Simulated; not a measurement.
Reaction (ligand exchange at the Si–C bond): `CC1=C([SiH3])[Se]1` + `N[SiH](N)O` → `N[SiH](N)O[SiH3]` + `CC1=C[Se]1`

Program: an electronic-structure code. Geometries: PBE0-D4/def2-TZVP. ΔE: electronic, gas phase. CCSD(T)/CBS is the MP2 limit (def2-TZVPP, def2-QZVPP) plus CCSD(T) − MP2 in def2-TZVPP, frozen cores. DFT in def2-TZVPP. For Se outer-core shells are correlated without core-valence functions, which leaves a few kJ/mol of doubt a bond. Scalar relativity is left out up to krypton. One conformer a species, not always the lowest.

```json
{"level": "PBE", "ΔE (kJ/mol)": "-51.4"}
{"level": "PBE0", "ΔE (kJ/mol)": "-57.8"}
{"level": "MP2/def2-TZVPP", "ΔE (kJ/mol)": "-61.3"}
{"level": "CCSD(T)/def2-TZVPP", "ΔE (kJ/mol)": "-64.4"}
```

What does CCSD(T)/CBS give? (An estimate is asked.)

Computed: -64.3 kJ/mol. The listed levels differ from it by 12.9, 6.5, 3.0, -0.1 kJ/mol.

Largest T1 diagnostic among the species: 0.011.

From PBE to PBE0 (25 % exact exchange), in def2-TZVPP and without D4, ΔE moves by −6.4 kJ/mol. In def2-TZVPP, CCSD(T) changes the Hartree–Fock value by +17.6 kJ/mol (the triples alone add +3.8 kJ/mol) and MP2 changes it by +20.7 kJ/mol.

CCSD(T)/CBS has its own doubt, a few kJ/mol and more with outer-core shells, so smaller differences from it don't rank the levels.

Wall-clock times of runs on species here: PBE0-D4/def2-TZVP vibrational analysis (2 runs), 2.5 to 2.7 min each. They ran on 2 threads of Arm Neoverse V1 (where recorded). Some shared hosts; development build.
